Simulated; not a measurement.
# Isomers

Structures of C$_{2}$H$_{3}$BO, closed shell, relaxed at PBE0-D4/def2-TZVP (vibrations not checked; lower isomers may exist, and structures with a doubtful reference or unclear bonds are left out). Program: an electronic-structure code. Basis: def2-TZVPP. Cores are frozen in the correlated methods. B3LYP uses VWN-RPA correlation.

Q: Rank them by CCSD(T) energy, lowest first, and give each one's height above the lowest. Links in brackets join atoms within 1.22 times the sum of their covalent radii (1.1 for two metals). (Judge from chemistry; the value comes from the calculation.)
A.
C₂H₃BO ([OH][C]1[BH][CH]1)
```
7
angstrom
B -0.2842 0.5805 -0.1998
C 0.8336 -0.1446 -0.8192
C 0.4171 -0.5705 0.3873
O 0.7296 -1.5183 1.2583
H -1.1002 1.4372 -0.2065
H 0.1424 -1.4472 2.0182
H 1.5662 -0.3651 -1.5822
```
B.
C₂H₃BO ([CH2][C]1[BH][O]1)
```
7
angstrom
C -1.0829 0.5801 0.4254
C 0.0342 0.0179 0.0242
B 1.3537 -0.5286 -0.3282
O 0.2659 -0.9907 -0.9835
H -2.0412 0.3151 -0.0047
H -1.0490 1.3281 1.2061
H 2.5193 -0.7219 -0.3393
```
C.
a complex of BHO ([BH][O]) + C₂H₂ (C#C)
```
7
angstrom
B -0.9777 2.0802 -1.0898
C 0.5235 -0.1032 0.6860
C 0.2721 -1.1821 0.2301
O -0.4829 2.8733 -0.3376
H -1.4724 1.3256 -1.8376
H 0.7373 0.8647 1.0788
H 0.0549 -2.1460 -0.1670
```
D.
C₂H₃BO ([CH][C][BH][OH])
```
7
angstrom
C -0.1497 0.1268 1.9900
C -0.0131 0.0956 0.7922
B 0.2180 0.1142 -0.7137
O -0.5162 -0.7068 -1.4966
H -0.2786 0.1463 3.0477
H 1.0387 0.8469 -1.1915
H -0.2991 -0.6231 -2.4281
```

A: By the calculation: D (0.0 kJ/mol), C (83.8 kJ/mol), B (105.5 kJ/mol), A (145.6 kJ/mol). Heights count from the lowest.

Q: Do PBE-D4, r2SCAN-D4, PBE0-D4, B3LYP-D4, wB97M-V, HF, MP2 give the same order? (A judgement: the text doesn't fix the answer.)

A: The calculation gives: Lowest first: PBE-D4 D < B < C < A; r2SCAN-D4 D < B < C < A; PBE0-D4 D < B < A < C. The others agree with CCSD(T).

T1 diagnostic: at most 0.017.

For scale, one of the runs: CCSD(T)/def2-TZVPP, 166 basis functions, launched by `dft run in.yaml --threads 2 --pin off --events-out ev --progress --plain --max-ram 4352MiB`. The run took 37 s on 2 CPU threads of an Arm Neoverse V1 (shared host), with 1.4 GiB of host memory at its peak.
